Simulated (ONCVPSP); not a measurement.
# Pseudopotential generation for La (Z = 57): ONCV, PBE, scalar-relativistic.

Input for ONCVPSP 4.0.1:

```
# ATOM AND REFERENCE CONFIGURATION
# atsym  z   nc   nv     iexc    psfile
  La 57.00   10    3        4      upf
#
#   n    l    f
    1    0    2.00
    2    0    2.00
    2    1    6.00
    3    0    2.00
    3    1    6.00
    3    2   10.00
    4    0    2.00
    4    1    6.00
    4    2   10.00
    5    0    2.00
    5    1    6.00
    5    2    1.00
    6    0    2.00
#
# PSEUDOPOTENTIAL AND OPTIMIZATION
# lmax
    3
#
#   l,   rc,      ep,       ncon, nbas, qcut
    0    2.90    0.00    4    9    2.70
    1    2.85    0.00    3    8    4.80
    2    3.90    0.00    5    9    4.00
    3    3.50    0.46    4    8    2.70
#
# LOCAL POTENTIAL
# lloc, lpopt,  rc(5),   dvloc0
    4    5    2.65    1.00
#
# VANDERBILT-KLEINMAN-BYLANDER PROJECTORs
# l, nproj, debl
    0    2    2.60
    1    2    1.30
    2    3    2.10
    3    1    2.20
#
# MODEL CORE CHARGE
# icmod, fcfact, rcfact
    3    4.75    1.00
#
# LOG DERIVATIVE ANALYSIS
# epsh1, epsh2, depsh
   -2.00    5.00    0.02
#
# OUTPUT GRID
# rlmax, drl
    6.00    0.01
#
# TEST CONFIGURATIONS
# ncnf
    4
# nvcnf
#   n    l    f
    3
    5    1    6.00
    5    2    1.00
    6    0    1.00
#
    3
    5    1    6.00
    5    2    1.00
    6    0    0.00
#
    3
    5    1    6.00
    5    2    0.00
    6    0    0.00
#
    3
    5    1    6.00
    5    2    1.50
    6    0    1.50
#
```

Command:

```bash
oncvpsp.x < La.dat > La.out
```

Resulting log (shortened: citation, most of the input echo, consistency checks and plot data are left out):

```
ONCVPSP  (Optimized Norm-Conservinng Vanderbilt PSeudopotential)
scalar-relativistic version 4.0.1

#   n    l    f        energy (Ha)
    1    0    2.00    -1.4241312E+03
    2    0    2.00    -2.2670674E+02
    2    1    6.00    -2.0317999E+02
    3    0    2.00    -4.8489974E+01
    3    1    6.00    -4.0978394E+01
    3    2   10.00    -3.0189826E+01
    4    0    2.00    -9.7921650E+00
    4    1    6.00    -7.3497849E+00
    4    2   10.00    -3.8163526E+00
    5    0    2.00    -1.4304383E+00
    5    1    6.00    -8.2320022E-01
    5    2    1.00    -1.1356961E-01
    6    0    2.00    -1.3522399E-01

Reference configufation results
  iterations    25
  all-electron total energy (Ha)   -8.49328529D+03

Begin loop to  construct optimized pseudo wave functions
and semi-local pseudopoentials for all angular momenta

   Wellstate for l =  0  n =  9
     eigenvalue =   2.4648
     asymptotic potential =   2.9648
     half-point radius =  5.7138

Calculating optimized projector #   1

 for l=   0

    Fraction of norm inside rc  0.132938
    Optimizing pswf for qcut=   2.71 a_B^-1,  ecut=   3.66 Ha

optimize: ERROR ps0norm > uunorm, code will stop
```

The run stopped because the continuity conditions at rc already need more norm inside rc than the all-electron wave has, so norm conservation cannot be met.

The run took about 0.57 s on one core of a shared server CPU.
